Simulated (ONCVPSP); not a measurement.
**radon ONCV: all-electron and pseudo phase curves**

ONCVPSP 4.0.1 input, shortened (lines: element, Z, core and valence counts, functional; n l f; lmax; l rc ep ncon nbas qcut; lloc lpopt rc5 dvloc0; l nproj debl; icmod fcfact rcfact), PBE, scalar-relativistic:

```
  Rn 86.00   10    5        4      upf
    1    0    2.00
    2    0    2.00
    2    1    6.00
    3    0    2.00
    3    1    6.00
    3    2   10.00
    4    0    2.00
    4    1    6.00
    4    2   10.00
    4    3   14.00
    5    0    2.00
    5    1    6.00
    5    2   10.00
    6    0    2.00
    6    1    5.00
    2
    0    1.10    0.00    4    7    9.20
    1    1.55    0.00    5    8    8.70
    2    1.60    0.00    4    8   10.00
    4    5    0.90    0.00
    0    2    2.80
    1    2    3.10
    2    3    3.70
    0    0.00    0.00
```

The phase is arctan(r·R′/R) of the radial function R(r), unwrapped; energies in Ha, scanned from -9 to 5 Ha. A pole is an energy at which the radial function vanishes at the test radius. The pseudo phase is shifted by a multiple of π to meet the all-electron one at the reference energy, and phase errors are pseudo minus all-electron; the curves can meet again beyond the range given. Levels narrower than the energy grid can be missing from the lists of poles.

| channel | radius (bohr) | reference energy (Ha) | poles, all-electron | poles, pseudo | unbroken range about the reference energy with phases within 0.05 rad | phase error 1 Ha above the reference energy (rad) |
| --- | --- | --- | --- | --- | --- | --- |
| s | 1.12 | -1.13 | -5.98 | -5.98, 3.37 | below 2.6 | -0.000 |
| p | 1.57 | -0.59 | -4.77 | -4.77 | the whole range | -0.001 |
| d | 1.62 | -2.04 | -1.40 | -1.40 | the whole range | -0.000 |

Note: no bound ghost flagged; GHOST(+) flagged for s at 91.4 eV.

Phases in the p channel:

```csv
E (Ha),all-electron,pseudo
-8.96,1.350,1.350
-8.24,1.329,1.329
-7.52,1.298,1.298
-6.80,1.245,1.245
-6.08,1.109,1.109
-5.36,-0.418,-0.418
-4.64,-1.620,-1.620
-3.92,-1.760,-1.760
-3.20,-1.844,-1.844
-2.48,-1.935,-1.935
-1.76,-2.066,-2.066
-1.04,-2.308,-2.308
-0.32,-2.841,-2.841
0.40,-3.662,-3.662
1.12,-4.156,-4.157
1.84,-4.379,-4.380
2.56,-4.497,-4.499
3.28,-4.571,-4.573
4.00,-4.622,-4.625
4.72,-4.661,-4.666
```

Run time: the ONCVPSP run behind this took 5 s on one thread (processor not recorded).
